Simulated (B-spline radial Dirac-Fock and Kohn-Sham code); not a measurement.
Conversion-electron coefficients: Ra, 68.3 keV

Z = 88 (radium), transition energy 68.3 keV. These are calculated numbers from a B-spline atomic structure program; the model is a Dirac-Hartree-Slater potential of the neutral atom with a Latter tail (no hole, which puts coefficients of high multipoles low close above an edge), finite nucleus with surface currents. The K shell is not open to conversion at this energy. Subshells that would emit electrons below 1 keV are left out.

Input file task.json (cfg lists n, l and occupation; rrms is the nuclear radius in fm):

```json
{"items": [{
  "Z": 88,
  "q": 0,
  "cfg": [[1, 0, 2], [2, 0, 2], [2, 1, 6], [3, 0, 2], [3, 1, 6], [3, 2, 10], [4, 0, 2], [4, 1, 6], [4, 2, 10], [4, 3, 14], [5, 0, 2], [5, 1, 6], [5, 2, 10], [6, 0, 2], [6, 1, 6], [7, 0, 2]],
  "A": 226,
  "rrms": 5.7211,
  "do": "conversion",
  "gamma": [68.3],
  "edges": {"L1": 19237.0, "L2": 18484.0, "L3": 15444.0, "M1": 4822.0, "M2": 4490.0, "M3": 3792.0, "M4": 3248.0, "M5": 3105.0, "N1": 1208.0, "N2": 1058.0, "N3": 879.0, "N4": 636.0, "N5": 603.0, "N6": 299.0, "N7": 299.0, "O1": 254.0, "O2": 200.0, "O3": 153.0, "O4": 68.0, "O5": 68.0}
}]}
```

Launch: `python xray2_run.py task.json out`

| subshell | electron energy (keV) | E1 | E2 | E5 | M3 | M4 |
| --- | --- | --- | --- | --- | --- | --- |
| L1 | 49.06 | 0.0978 | 0.737 | 6600 | 1530 | 15100 |
| L2 | 49.82 | 0.0674 | 23.5 | 246000 | 170 | 2030 |
| L3 | 52.86 | 0.0686 | 19.4 | 174000 | 4090 | 113000 |
| M1 | 63.48 | 0.0227 | 0.232 | 3200 | 514 | 6650 |
| M2 | 63.81 | 0.0148 | 6.19 | 109000 | 61.2 | 891 |
| M3 | 64.51 | 0.0159 | 5.34 | 64800 | 1300 | 42700 |
| M4 | 65.05 | 0.00165 | 0.0789 | 96800 | 19.9 | 831 |
| M5 | 65.19 | 0.00189 | 0.0524 | 84200 | 20.7 | 4470 |
| N1 | 67.09 | 0.00609 | 0.0668 | 1040 | 149 | 2050 |
| N2 | 67.24 | 0.00380 | 1.65 | 32900 | 17.5 | 268 |
| N3 | 67.42 | 0.00407 | 1.42 | 18500 | 356 | 12200 |
| N4 | 67.66 | 0.000459 | 0.0227 | 30400 | 6.08 | 261 |
| N5 | 67.70 | 0.000523 | 0.0146 | 26200 | 6.24 | 1370 |
| N6 | 68.00 | 8.21e-06 | 0.000174 | 294 | 0.0167 | 3.16 |
| N7 | 68.00 | 9.88e-06 | 0.000191 | 374 | 0.000897 | 1.53 |
| total |  | 0.310 | 59.5 | 920000 | 8380 | 206000 |

**Question.** For a pure E2 transition, what fraction of decays emits a photon?

**Answer.** 1/(1 + α) = 0.0165 with the total α = 59.5; the total includes the outer subshells that are not listed.
